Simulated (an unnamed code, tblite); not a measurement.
Forces on the cluster B7C2⁻ at its B3LYP-D4/def2-SVPD geometry. Charge -1, multiplicity 1.

The xTB rows come from tblite. The restricted singlet is unstable towards broken spin symmetry in Hartree–Fock (as tested in another run); at PBE-D4/def2-TZVPD this wasn't settled. Another isomer (singlet) lies 3.52 eV lower at PBE0-D4/def2-TZVPD; other spin states weren't run for this one.

GFN1-xTB (tblite), largest force 1.16 eV/Å:

```xyz
9
positions Å, forces eV/Å
B     2.119    0.000    0.946   -1.096   -0.045   -0.369
B     2.207    0.534   -0.477   -1.126   -0.229    0.128
B    -1.713   -0.706    1.168    0.125    0.383   -0.991
B     0.866   -0.489    1.722    0.333    0.131   -0.211
B     1.066    0.727   -1.513    0.303   -0.053    0.281
B    -2.210   -0.272   -0.239    0.371    0.046    0.040
B    -1.547    0.305   -1.520    0.000   -0.368    1.005
C    -0.277    0.664   -1.938    0.515   -0.112    0.535
C    -0.512   -0.761    1.852    0.574    0.247   -0.418
```

GFN2-xTB (tblite), largest force 1.70 eV/Å:

```
B -1.031 -0.028 -0.386
B -1.064 -0.230 0.159
B -0.836 0.387 -1.429
B 0.936 0.237 -0.232
B 0.897 -0.012 0.431
B 0.667 0.082 0.072
B -1.001 -0.614 1.231
C 0.717 0.092 0.068
C 0.716 0.085 0.087
```

PBE-D4/def2-TZVPD (unnamed code), largest force 0.35 eV/Å:

```
B -0.113 -0.018 -0.002
B -0.112 -0.010 -0.022
B -0.203 0.069 -0.279
B 0.125 0.031 -0.030
B 0.121 -0.001 0.057
B 0.074 0.009 0.008
B -0.236 -0.124 0.232
C 0.176 0.046 -0.048
C 0.168 -0.004 0.085
```

Wall time with 9 atoms in the input: PBE-D4/def2-TZVPD single point in the unnamed code, 4.7 s on 4 threads, on Arm Neoverse V2. Time covers all that its run computed. The hosts were shared, so the times are rough. The unnamed code was a development build.
